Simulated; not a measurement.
The numbers below are computed, except where a source is named.
All-electron atom: Cf12+ in [Hg] 5f4 6p2. Code: a radial shooting solver on a logarithmic mesh with Libxc functionals. Model: non-relativistic Kohn-Sham, PBE, spin-polarised, spherical densities, point nucleus; open shells are filled with parallel spins first (spin-orbit coupling, left out, can overturn this in heavy ions); relativity is left out, which matters for an element this heavy.

Radial electron density D(r) = 4 pi r^2 rho(r):

r (bohr),D(r) (e/bohr),spin D(r)
0.001395,12.66,-0.0000408
0.001611,16.19,-0.0000471
0.00186,20.56,-0.0000511
0.002148,25.92,-0.0000492
0.002481,32.40,-0.0000349
0.002865,40.09,0.00000281
0.003309,49.03,0.0000828
0.003821,59.18,0.000236
0.004413,70.35,0.000513
0.005056,81.53,0.000958
0.005839,93.50,0.00174
0.006744,104.9,0.00301
0.007788,114.8,0.00502
0.008995,122.3,0.00812
0.01039,126.6,0.0127
0.012,127.6,0.0194
0.01385,125.5,0.0285
0.016,121.9,0.0404
0.01848,119.1,0.0548
0.02134,119.8,0.0706
0.02445,125.6,0.0845
0.02824,137.9,0.0945
0.03261,154.7,0.0949
0.03766,171.5,0.0820
0.04349,182.6,0.0563
0.05023,184.0,0.0268
0.05801,176.1,0.0132
0.067,165.1,0.0434
0.07737,159.5,0.142
0.08936,164.5,0.316
0.1024,175.3,0.532
0.1182,181.9,0.785
0.1365,173.0,1.05
0.1577,150.3,1.34
0.1821,128.8,1.65
0.2103,123.5,1.89
0.2429,132.9,1.81
0.2805,138.4,1.24
0.324,123.9,0.412
0.3741,92.22,-0.0306
0.4321,62.07,0.564
0.495,48.00,2.10
0.5717,46.29,4.03
0.6603,46.05,5.35
0.7625,39.41,5.72
0.8806,28.30,5.53
1.017,18.27,5.21
1.175,11.71,4.70
1.356,7.553,3.75
1.567,4.408,2.44
1.809,2.071,1.21
2.073,0.7777,0.472
2.394,0.1973,0.125
2.765,0.03353,0.0223
3.193,0.003606,0.00252
3.687,0.0002316,0.000170

D(r) has 5 maxima, at r = 0.0116, 0.0475, 0.118, 0.274, 0.614 bohr, and minima at 0.0195, 0.0780, 0.204, 0.545 bohr, inside which lie 1.90, 11.45, 31.12, 62.55 electrons.

Cost: the calculation behind this needed 0.27 s of wall time on one thread (processor not recorded).
